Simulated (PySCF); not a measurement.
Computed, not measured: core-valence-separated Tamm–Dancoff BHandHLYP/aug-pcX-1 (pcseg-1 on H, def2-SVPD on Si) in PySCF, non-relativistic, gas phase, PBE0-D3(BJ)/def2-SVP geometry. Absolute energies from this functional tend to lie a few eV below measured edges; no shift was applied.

Main lines of an unknown, eV (oscillator strength): C K: 284.9 (0.011), 285.3 (0.013), 285.4 (0.003), 285.4 (0.006), 285.5 (0.021); O K: 531.7 (0.018), 533.8 (0.023), 534.0 (0.009), 534.1 (0.015), 534.8 (0.002). Listed: the first five lines at most of each edge with a tenth or more of its strongest line's intensity; roots within 0.03 eV on the same or equivalent atoms are summed. Only the lowest roots were sought, and the top ones are left out.

**Question.** Which candidate gives them?
A. `CC[Si@H](O)C([SiH3])[SiH3]`
B. `CCC[SiH2]O[SiH2][SiH3]`
C. `[SiH3]O[Si@@H](C(C)C)[SiH3]`
D. `CC[Si@@H](C)O[SiH2][SiH3]`

**Answer.** A. 

- `CC[Si@H](O)C([SiH3])[SiH3]`: C K: 284.9 (0.011), 285.3 (0.013), 285.4 (0.003), 285.4 (0.006), 285.5 (0.021); O K: 531.7 (0.018), 533.8 (0.023), 534.0 (0.009), 534.1 (0.015), 534.8 (0.002). First C line listed at 284.9 eV, hole on the sp3 carbon bound to silicon; first O line listed at 531.7 eV, hole on the silanol oxygen.
- `CCC[SiH2]O[SiH2][SiH3]`: C K: 285.3 (0.013), 285.3 (0.009), 285.6 (0.011), 285.8 (0.028), 286.0 (0.026); O K: 532.0 (0.005), 533.5 (0.023), 533.8 (0.009), 533.8 (0.008), 534.0 (0.006). First C line listed at 285.3 eV, hole on the sp3 carbon bound to silicon; first O line listed at 532.0 eV, hole on the siloxane oxygen.
- `CC[Si@@H](C)O[SiH2][SiH3]`: C K: 285.0 (0.004), 285.2 (0.012), 285.4 (0.005), 285.7 (0.027), 285.8 (0.029); O K: 532.1 (0.005), 533.6 (0.014), 533.7 (0.014), 533.8 (0.007), 534.0 (0.016). First C line listed at 285.0 eV, hole on the Si-methyl carbon; first O line listed at 532.1 eV, hole on the siloxane oxygen.
- `CC(C)[Si@@H]([SiH3])O[SiH3]`: C K: 285.4 (0.007), 285.5 (0.010), 285.5 (0.016), 285.9 (0.004), 286.1 (0.024); O K: 533.4 (0.027), 533.8 (0.004), 534.0 (0.018), 534.1 (0.011). First C line listed at 285.4 eV, hole on the methyl carbon; first O line listed at 533.4 eV, hole on the siloxane oxygen.

One conformer each; other structures than these candidates weren't tested.

The values belong to the conformer `[CH3:1][CH2:2][Si@H:3]([OH:4])[CH:5]([SiH3:6])[SiH3:7]`: C1–C2–Si3–O4 -61°, C2–Si3–C5–Si6 177°, H–O4–Si3–C2 173°.

Run times: 4 timed runs behind this (inputs of 21 atoms) took 29 to 73 s of wall time each, on one thread of various Arm Neoverse and Intel Xeon processors. The hosts were shared, so the times are rough.
